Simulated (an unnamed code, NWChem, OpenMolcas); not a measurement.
## Abstraction of H: Si(SiH3)F3 + C2H3F2 → Si(SiH2)F3 + C2H4F2

Gas-phase species: Si(SiH3)F3, singlet; C2H3F2 `[CH2]C(F)F`, doublet; Si(SiH2)F3, doublet; C2H4F2 `CC(F)F`, singlet. A radical takes H: the energy is the difference in strength between the Si–H bond broken and the C–H bond made.

Shapes, held fixed at every level: PBE0-D4/def2-TZVP. Flexible molecules stand in one conformer, not always the lowest. Programs: unnamed code, NWChem 7.3.0, OpenMolcas 26.06. A level may come from different programs for different species; with the same settings they agree closely. The zero-point and thermal change to 298 K, harmonic and unscaled (PBE0-D4/def2-TZVP), is +13.8 kJ/mol.

```csv
level,kind,ΔH(298 K) (kJ/mol),less CCSD(T)/CBS estimate
MP2/def2-TZVPP,perturbation theory,-73.6,-8.4
HF/def2-SVP,Hartree–Fock,-42.8,+22.4
PBE-D4/def2-TZVPP,GGA,-72.4,-7.2
B3LYP/6-31G* (spherical functions),global hybrid,-66.0,-0.8
PBE0/def2-SVP,global hybrid,-71.5,-6.3
BHLYP-D4/def2-TZVPP,global hybrid,-55.9,+9.3
r2SCAN0-D4/def2-TZVPP,global hybrid,-61.3,+3.9
CCSD(T)/CBS estimate,coupled cluster or CI,-65.2,0.0
```

The highest level, CCSD(T)/CBS estimate, gives ΔH(298 K) = -65.2 kJ/mol; the levels span -73.6 to -42.8. The column of differences is taken from that level and isn't an error. No measured value is set beside it here. Open shells run unrestricted. The CBS estimate extrapolates MP2 from def2-TZVPP and def2-QZVPP and adds CCSD(T) − MP2 in the triple-zeta set, cores frozen.

The unnamed code was a development build.
